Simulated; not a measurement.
Gas-phase electronic energies from the program, PBE0-D4/def2-TZVP geometries. CCSD(T)/CBS adds triple-zeta CCSD(T) − MP2 to the extrapolated MP2 energy (def2 sets, frozen cores). Functionals use def2-TZVPP. B3LYP here is the variant with VWN-RPA as its local correlation; programs differ in this. For Se outer-core shells are correlated without core-valence functions, which leaves a few kJ/mol of doubt a bond. Scalar relativity is left out up to krypton. One conformer a species, not always the lowest.

Reaction (formal exchange of groups at the Se–C bond): `[SeH]C1C[SiH2]1` + `CC1=NCO1` → `[SeH]C1=NCO1` + `CC1C[SiH2]1`

```json
{"level": "PBE-D4", "ΔE (kcal/mol)": "5.6", "difference from CCSD(T)/CBS": "-2.0"}
{"level": "r2SCAN-D4", "ΔE (kcal/mol)": "5.9", "difference from CCSD(T)/CBS": "-1.7"}
{"level": "PBE0-D4", "ΔE (kcal/mol)": "6.8", "difference from CCSD(T)/CBS": "-0.8"}
{"level": "B3LYP-D4", "ΔE (kcal/mol)": "6.6", "difference from CCSD(T)/CBS": "-1.0"}
{"level": "ωB97X-V", "ΔE (kcal/mol)": "7.3", "difference from CCSD(T)/CBS": "-0.3"}
{"level": "ωB97M-V", "ΔE (kcal/mol)": "7.4", "difference from CCSD(T)/CBS": "-0.2"}
{"level": "B2PLYP", "ΔE (kcal/mol)": "6.7", "difference from CCSD(T)/CBS": "-0.9"}
{"level": "PBE", "ΔE (kcal/mol)": "5.6", "difference from CCSD(T)/CBS": "-2.0"}
{"level": "r2SCAN", "ΔE (kcal/mol)": "5.9", "difference from CCSD(T)/CBS": "-1.7"}
{"level": "PBE0", "ΔE (kcal/mol)": "6.7", "difference from CCSD(T)/CBS": "-0.9"}
{"level": "B3LYP", "ΔE (kcal/mol)": "6.5", "difference from CCSD(T)/CBS": "-1.1"}
{"level": "HF/def2-TZVPP", "ΔE (kcal/mol)": "9.6", "difference from CCSD(T)/CBS": "2.0"}
{"level": "MP2/def2-TZVPP", "ΔE (kcal/mol)": "6.8", "difference from CCSD(T)/CBS": "-0.8"}
{"level": "SCS-MP2/def2-TZVPP", "ΔE (kcal/mol)": "7.0", "difference from CCSD(T)/CBS": "-0.6"}
{"level": "CCSD/def2-TZVPP", "ΔE (kcal/mol)": "7.6", "difference from CCSD(T)/CBS": "0.0"}
{"level": "CCSD(T)/def2-TZVPP", "ΔE (kcal/mol)": "7.1", "difference from CCSD(T)/CBS": "-0.5"}
{"level": "HF/def2-QZVPP", "ΔE (kcal/mol)": "9.7", "difference from CCSD(T)/CBS": "2.1"}
{"level": "MP2/def2-QZVPP", "ΔE (kcal/mol)": "7.1", "difference from CCSD(T)/CBS": "-0.5"}
{"level": "SCS-MP2/def2-QZVPP", "ΔE (kcal/mol)": "7.3", "difference from CCSD(T)/CBS": "-0.3"}
{"level": "HF/CBS(def2)", "ΔE (kcal/mol)": "9.7", "difference from CCSD(T)/CBS": "2.1"}
{"level": "MP2/CBS(def2)", "ΔE (kcal/mol)": "7.3", "difference from CCSD(T)/CBS": "-0.3"}
{"level": "CCSD/CBS(def2)", "ΔE (kcal/mol)": "8.1", "difference from CCSD(T)/CBS": "0.5"}
{"level": "CCSD(T)/CBS", "ΔE (kcal/mol)": "7.6", "difference from CCSD(T)/CBS": "0"}
```

Largest T1 diagnostic among the species: 0.014.

From PBE to PBE0 (25 % exact exchange), in def2-TZVPP and without D4, ΔE moves by +1.2 kcal/mol. In def2-TZVPP, CCSD(T) changes the Hartree–Fock value by −2.5 kcal/mol (the triples alone add −0.5 kcal/mol) and MP2 changes it by −2.8 kcal/mol.

CCSD(T)/CBS has its own doubt, a few kJ/mol and more with outer-core shells, so smaller differences from it don't rank the levels.

Wall times of runs on species here (8 to 12 atoms): PBE-D4/def2-TZVPP single point (4 runs), 2 to 4.3 s each on 2 to 4 threads; B3LYP-D4/def2-TZVPP single point (4 runs), 3.9 to 7.5 s each on 2 to 4 threads; wB97X-V/def2-TZVPP single point (4 runs), 6.5 to 13 s each on 2 to 4 threads; B97M-V/def2-TZVPP single point (2 runs), 12 to 16 s each on 2 threads; PBE0-D4/def2-TZVP relaxation (4 runs), 22 to 32 s each on 2 to 4 threads; PBE0-D4/def2-TZVP vibrational analysis (2 runs), 2.7 to 3.8 min each on 2 threads. They ran on Arm Neoverse V1 or Arm Neoverse V2. The hosts were shared, and the program was a development build.
